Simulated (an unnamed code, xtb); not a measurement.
**C4H8K+: which of two structures lies lower**

Structure X: a singlet given by its coordinates. Structure Y: a singlet given by its coordinates. Both are isolated ions in the gas phase, relaxed with PBE0-D3(BJ)/pcseg-1.

X (Å):

```xyz
13

C    -2.7819    1.2995    1.1289
C    -1.8336    1.0109   -0.0329
C    -0.4241    1.4006    0.2871
C     0.2508    2.4009   -0.2887
K     0.5032    0.0291   -2.3450
H    -2.7956    2.3706    1.3572
H    -3.8021    0.9876    0.8819
H    -2.4750    0.7632    2.0343
H    -1.8871   -0.0702   -0.2521
H    -2.1794    1.5475   -0.9299
H     0.0503    0.8588    1.1129
H     1.2483    2.6848    0.0479
H    -0.2088    3.0295   -1.0575
```

Close contacts (Å): C1–C2 1.53, C2–C3 1.50, C3–C4 1.34, C3–K5 3.11, C4–K5 3.15, C1–H6 1.10, C1–H7 1.09, C1–H8 1.10, C2–H9 1.10, C2–H10 1.10, C3–H11 1.10, C4–H12 1.09, C4–H13 1.09.

Y (Å):

```yaml
atoms:
  - { symbol: C, position_ang: [-0.3800, -0.1406, 0.3298] }
  - { symbol: C, position_ang: [0.1341, 1.2650, 0.3597] }
  - { symbol: C, position_ang: [0.4767, 1.8695, -0.9663] }
  - { symbol: C, position_ang: [0.3455, 1.9195, 1.5142] }
  - { symbol: K, position_ang: [-2.4461, 3.0293, 1.3886] }
  - { symbol: H, position_ang: [-0.6402, -0.5148, 1.3253] }
  - { symbol: H, position_ang: [-1.2481, -0.2443, -0.3356] }
  - { symbol: H, position_ang: [0.3928, -0.8041, -0.0819] }
  - { symbol: H, position_ang: [-0.3677, 1.8216, -1.6677] }
  - { symbol: H, position_ang: [0.8177, 2.9064, -0.8807] }
  - { symbol: H, position_ang: [1.2861, 1.2920, -1.4336] }
  - { symbol: H, position_ang: [0.8201, 2.9036, 1.5274] }
  - { symbol: H, position_ang: [0.1916, 1.4290, 2.4784] }
```

Close contacts (Å): C1–C2 1.50, C2–C3 1.50, C2–C4 1.34, C2–K5 3.29, C4–K5 3.01, C1–H6 1.09, C1–H7 1.10, C1–H8 1.10, C3–H9 1.10, C3–H10 1.09, C3–H11 1.10, C4–H12 1.09, C4–H13 1.09.

Estimate E(Y) − E(X) at the level CCSD(T)/def2-SVP + ΔMP2/def2-TZVPP.

Calculated at CCSD(T)/def2-SVP + ΔMP2/def2-TZVPP: E(Y) − E(X) = −4.0 kcal/mol, so structure Y lies lower.

The same difference at several levels:

| level | geometry | E(Y) − E(X) (kcal/mol) | departure from the last row (kcal/mol) | job, with rough time for the two |
| --- | --- | --- | --- | --- |
| PBE0-D3(BJ)/pcseg-1 | PBE0-D3(BJ)/pcseg-1 | −5.1 | −1.2 | optimisation, 1.8 min |
| HF/def2-SVP | PBE0-D3(BJ)/pcseg-1 | −3.7 | +0.3 | part of the CCSD(T) run |
| MP2/def2-SVP | PBE0-D3(BJ)/pcseg-1 | −4.2 | −0.2 | part of the CCSD(T) run |
| CCSD(T)/def2-SVP | PBE0-D3(BJ)/pcseg-1 | −3.8 | +0.1 | single point |
| CCSD(T)/def2-SVP + ΔMP2/def2-TZVPP | PBE0-D3(BJ)/pcseg-1 | −4.0 |  | single point, 48 s |

None of the levels shown reverses the order. The largest departure from CCSD(T)/def2-SVP + ΔMP2/def2-TZVPP is that of PBE0-D3(BJ)/pcseg-1, 1.2 kcal/mol. Levels run at GFN2-xTB geometries aren't shown. The last row adds to CCSD(T) the change of the MP2 difference between the two basis sets, here −0.1 kcal/mol.

With harmonic frequencies from PBE0-D3(BJ)/pcseg-1 (ideal gas, rigid rotor, one conformer each, 298.15 K, 1 atm): on the last row, ΔE + ΔZPE = −4.5 kcal/mol. A mode under 50 cm⁻¹ makes harmonic enthalpies and free energies unreliable, so none is given.

The correlated steps freeze 9 core orbitals; the last core shell of K is correlated, in a basis made for valence electrons. Programs: unnamed code; the last row on 2 threads of Arm Neoverse V1 on a shared host.

Run times: 14 timed runs behind this (inputs of 13 atoms), on 2 threads of Arm Neoverse V1. The machines were shared, so the times are rough. The unnamed code was a development build.
